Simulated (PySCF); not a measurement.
Molecule: `COC(=O)C1CC1`, C5H8O2.

Atom-mapped SMILES (the numbers label the heavy atoms): `[CH3:1][O:2][C:3](=[O:4])[CH:5]1[CH2:6][CH2:7]1` (H(Xn): hydrogen on atom n). Ha(C6), Ha(C7) are cis to C3 on the ring; Hb(C6), Hb(C7) are trans to C3 on the ring.

Geometry PBE0-D3(BJ)/def2-SVP throughout; GIAO in PySCF, gas phase, one conformer, non-relativistic; equivalent atoms averaged; functional PBE0.

For orientation, pcSseg-0 gives these absolute shieldings σ: C1 138.7, C5 176.4, C6/C7 181.1, O4 -97.4, O2 147.1, H(C1) 28.87, H(C5) 31.47, Ha(C6)/Ha(C7) 31.52, Hb(C6)/Hb(C7) 31.60 ppm.

A run gave: C1 150.4, C5 183.3, C6/C7 187.6, O4 -51.0, O2 151.7, H(C1) 28.85, H(C5) 31.06, Ha(C6)/Ha(C7) 31.35, Hb(C6)/Hb(C7) 31.61 ppm (absolute shieldings σ).

Q: Which basis set was used in that run?
A. cc-pVTZ
B. 6-31G
C. 6-311+G(2d,p)
D. aug-cc-pVDZ

A: B. H(C5) tells them apart best: 6-31G gives 31.06, cc-pVTZ gives 29.79, aug-cc-pVDZ gives 29.86, 6-311+G(2d,p) gives 30.02 ppm.

Timing: 5 timed runs behind this (inputs of 15 atoms) took 6.3 to 42 s of wall time each (median 26 s), on one thread of Arm Neoverse V2 (where recorded). Among them: PBE0/6-31G NMR shielding, 6.3 s; PBE0/cc-pVTZ NMR shielding, 42 s. Each time covers all that its run computed. Some hosts were shared, so the times are rough.
